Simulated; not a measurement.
The gradient vanishes at this geometry of CH5Si2 (charge -1).

```xyz
8

Si    -0.1217    -0.9645     1.0137
Si     1.7342    -0.2037     0.0718
C     -1.4632     0.1017     0.0125
H      1.9682     0.8313    -1.0244
H      3.1130    -0.6903     0.4666
H     -1.4283    -0.0981    -1.0702
H     -1.3287     1.1847     0.1627
H     -2.4735    -0.1610     0.3675
```
Charge -1, spin multiplicity 1.

### Question
Is this stationary point a minimum or a saddle point for PBE-D3(BJ)/def2-TZVPD, restricted? Give the evidence from the Hessian.

### Answer
First-order saddle, 117i cm⁻¹. Modes (cm⁻¹): 117i, 153, 225, 371, 436, 495, 564, 672, 746, 895, 1160, 1401, 1409, 1978, 2050, 2937, 3004, 3018. The lowest imaginary mode moves mainly H6, H7, H8. Stepping along it and relaxing lowers the energy by 0.034 eV: the bonds are kept (that point against this one: another conformation, H–C–Si–Si torsions 0/122° against 61/180°), and the point group is then Cs (minimum). The finite-difference Hessian keeps the D3 coordination weights fixed. Another start of this set ends 0.146 eV lower than the final point ([H]/[Si-]=[SiH]/C; Cs).
